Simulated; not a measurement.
A set of 12 reactions (ligand exchange), with CCSD(T)/CBS values in kJ/mol:

| reaction | ΔE |
| --- | --- |
| `[OH][In]([Cl])[Br]` + CH₃OH → `C[O][In]([Cl])[Br]` + H₂O | 0.7 |
| `[OH][InH][Cl]` + HBr → `[OH][InH][Br]` + HCl | -13.1 |
| `CCC[SiH2]S` + `N[SiH3]` → `[SiH3]N[SiH2]S` + `CCC` | -71.5 |
| `[SiH3]N([SiH3])[Si]Cl` + `CNC` → `CN(C)[Si]Cl` + `[SiH3]N[SiH3]` | -9.8 |
| `BN[SiH](F)F` + `CC=N` → `BN=CC` + `N[SiH](F)F` | 14.7 |
| `[F][SnH]([Cl])[Cl]` + CH₃NH₂ → `C[NH][SnH]([Cl])[Cl]` + H–F | 37.7 |
| `B[C](=C)[SnH3]` + `[OH][Al]([Cl])[Cl]` → `B[O][Al]([Cl])[Cl]` + `C=[CH][SnH3]` | -110.0 |
| `C[NH][In]([Cl])[Cl]` + `CNC` → `C[N](C)[In]([Cl])[Cl]` + CH₃NH₂ | -3.0 |
| `C[B](C)[AlH2]` + `O[SiH3]` → `CB(C)O[SiH3]` + `[AlH3]` | -177.1 |
| `F[CH2][InH][F]` + H₂S → `[F][InH][SH]` + `CF` | -129.2 |
| `CB(F)[SeH]` + CH₃OH → `COB(C)[SeH]` + H–F | -4.8 |
| `Cl[SiH2][SiH](Cl)Cl` + `C[SiH2]N` → `C[SiH2]N[SiH2]Cl` + `Cl[SiH2]Cl` | -82.3 |

Isolated molecules relaxed with PBE0-D4/def2-TZVP; ΔE leaves out vibrations. CCSD(T)/CBS adds triple-zeta CCSD(T) − MP2 to the extrapolated MP2 energy (def2 sets, frozen cores). This one scheme is used for every species. DFT in def2-TZVPP. B3LYP here is the variant with VWN-RPA as its local correlation; programs differ in this. Elements past krypton have def2 core potentials. For Br, In, Se, Sn outer-core shells are correlated without core-valence functions, which leaves a few kJ/mol of doubt a bond. Scalar relativity is left out up to krypton. One conformer a species, not always the lowest.

Give the mean, mean absolute and largest difference (level minus CCSD(T)/CBS, kJ/mol) for: PBE0-D4, ωB97X-V, B2PLYP, PBE, PBE0, B3LYP, HF/def2-TZVPP, MP2/def2-TZVPP, CCSD(T)/def2-TZVPP, HF/def2-QZVPP, MP2/def2-QZVPP, SCS-MP2/def2-QZVPP, HF/CBS(def2), CCSD/CBS(def2). (Best estimate.)

The program gave:
| level | mean | mean absolute | largest |
| --- | --- | --- | --- |
| PBE0-D4 | 3.3 | 5.2 | 13.7 |
| ωB97X-V | 3.0 | 4.3 | 13.5 |
| B2PLYP | 1.0 | 5.3 | 13.5 |
| PBE | 6.4 | 10.5 | 20.8 |
| PBE0 | 4.6 | 7.1 | 13.8 |
| B3LYP | 3.2 | 8.6 | 23.1 |
| HF/def2-TZVPP | 0.5 | 13.2 | 26.2 |
| MP2/def2-TZVPP | -2.4 | 3.1 | -8.5 |
| CCSD(T)/def2-TZVPP | 0.3 | 1.8 | -3.0 |
| HF/def2-QZVPP | 0.5 | 13.7 | 29.6 |
| MP2/def2-QZVPP | -2.6 | 3.1 | -7.4 |
| SCS-MP2/def2-QZVPP | -1.2 | 2.9 | -8.6 |
| HF/CBS(def2) | 0.5 | 13.7 | 30.0 |
| CCSD/CBS(def2) | 0.3 | 1.6 | 3.3 |

The largest T1 diagnostic in the set is 0.016, for `[F][InH][SH]` (customary mark 0.02).

CCSD(T)/CBS is a level of theory with its own doubt, and the functionals carry their triple-zeta basis error, so these figures describe this set and don't rank the functionals.

Wall-clock times of runs on species here (2 to 15 atoms): PBE0-D4/def2-TZVPP single point (44 runs), 0.15 to 8 s each on 2 to 4 threads, plus one NVIDIA H100 GPU for 2 of the runs; CCSD(T)/def2-QZVPP single point (12 runs), 0.75 to 87 s each on 2 to 4 threads, plus one NVIDIA H100 GPU for 3 of the runs; PBE0-D4/def2-TZVP relaxation (44 runs), 0.6 s to 5 min each on 2 to 4 threads, plus one NVIDIA H100 GPU for 3 of the runs; PBE0-D4/def2-TZVP vibrational analysis (40 runs), 0.8 s to 5.7 min each on 2 to 4 threads, plus one NVIDIA H100 GPU for 2 of the runs. They ran on various AMD EPYC, Arm Neoverse and Intel Xeon processors (where recorded). Some hosts and some GPUs were shared, and the program was a development build.
